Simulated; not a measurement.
All-electron atom: Am III in [Rn] 5f7.

All-electron calculation, scalar-relativistic Kohn-Sham, PBEsol, spin-polarised, spherical densities, point nucleus; open shells are filled with parallel spins first (spin-orbit coupling, left out, can overturn this in heavy ions). Program: a radial shooting solver on a logarithmic mesh with Libxc functionals.

Energy parts (hartree):
part                       energy
total                 -30382.7265
kinetic                36308.2606
electron-nucleus      -77411.2218
Hartree                11213.5235
exchange-correlation    -493.2888

Orbitals (lengths in bohr, moments of r in powers of bohr; <r^-3> diverges for s and p1/2; r(max) is where P^2 peaks; r(90%) holds 90 % of the orbital's charge):
orbital  occ.  eigenvalue (hartree)  <r^-3>  r(90%)    r(max)       <r^4>
1s down     1             -4616.973       -  0.0241  0.007642   1.640e-07
1s up       1             -4616.973       -  0.0241  0.007642   1.640e-07
2s up       1             -874.3282       -  0.0853   0.04589  0.00002212
2s down     1             -874.3273       -  0.0853   0.04589  0.00002212
2p up       3             -717.2765   54550  0.0840   0.03962  0.00002090
2p down     3             -717.2756   54550  0.0840   0.03962  0.00002090
3s up       1             -223.3475       -   0.207    0.1302   0.0007795
3s down     1             -223.3212       -   0.207    0.1302   0.0007794
3p up       3             -180.1288   13400   0.218    0.1339   0.0009558
3p down     3             -180.1013   13400   0.218    0.1339   0.0009556
3d up       5             -144.6644    1444   0.206    0.1096   0.0007409
3d down     5             -144.6426    1444   0.206    0.1096   0.0007408
4s up       1             -58.28325       -   0.434    0.2894     0.01549
4s down     1             -58.26530       -   0.434    0.2894     0.01549
4p up       3             -44.19507    3585   0.475    0.3111     0.02193
4p down     3             -44.17957    3584   0.475    0.3112     0.02192
4d up       5             -30.72352   354.3   0.503    0.3139     0.02729
4d down     5             -30.70643   354.2   0.503    0.3139     0.02725
4f up       7             -16.67647   80.30   0.515    0.2707     0.02983
4f down     7             -16.65035   80.30   0.515    0.2708     0.02971
5s up       1             -13.48898       -   0.883    0.5965      0.2690
5s down     1             -13.40351       -   0.881    0.5956      0.2661
5p up       3              -9.07435   877.2    1.01    0.6652      0.4504
5p down     3              -8.96290   886.2    1.00    0.6637      0.4448
5d up       5              -4.62014   71.28    1.20    0.7483      0.9074
5d down     5              -4.48403   72.23    1.20    0.7455      0.8986
6s up       1              -2.42022       -    1.96     1.263       6.514
6s down     1              -2.28264       -    1.99     1.268       6.843
6p up       3              -1.37880   137.4    2.48     1.523       16.44
6p down     3              -1.27429   128.7    2.54     1.541       18.10
5f up       7              -0.63689   7.357    2.12    0.9596       9.784
5f down     0              -0.50104   7.017    2.28    0.9579       13.97

The highest occupied level is 5f up at -17.331 eV. The density falls to 0.001 e/bohr^3 at r = 3.67 bohr. Summed over all electrons, <r^2> = 55.86 bohr^2, which gives a Langevin (diamagnetic) susceptibility term of -44.2 x 10^-6 cm^3/mol.

Cost: the run behind this took 0.47 s of wall time on one thread (processor not recorded).
